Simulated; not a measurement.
Trial structure: MnF2 (intended: SMILES [F][Mn][F]), all coordinates scaled by 0.88.

```xyz
3

Mn     0.0546     0.0029    -0.0068
F     -0.2021     1.1194    -0.9762
F      0.1476    -1.1223     0.9830
```
Charge 0, spin multiplicity 6.

Question: Does this structure survive relaxation with PBE/def2-TZVP, unrestricted as run, and what comes out?

Answer: After 5 energy evaluations the energy has fallen by 340.9 kJ/mol and the intended bonds are there. The end point (D∞h): minimum.

Final geometry:
```xyz
3

Mn    -0.0007    -0.0001     0.0001
F     -0.2085     1.3390    -1.1703
F      0.2093    -1.3390     1.1702
```

At the end point <S²> = 8.76. The multiplicity was held at 6; other spin states were not compared, and one may lie lower. Bonds are judged by distance (1.2 times the sum of covalent radii, 1.32 for bridging hydrogen, 1.5 where pieces are held stiffly; atoms across a flat four-ring of two O, N, S or halogen bridges, and doubly bridged s-block atoms, are not joined).
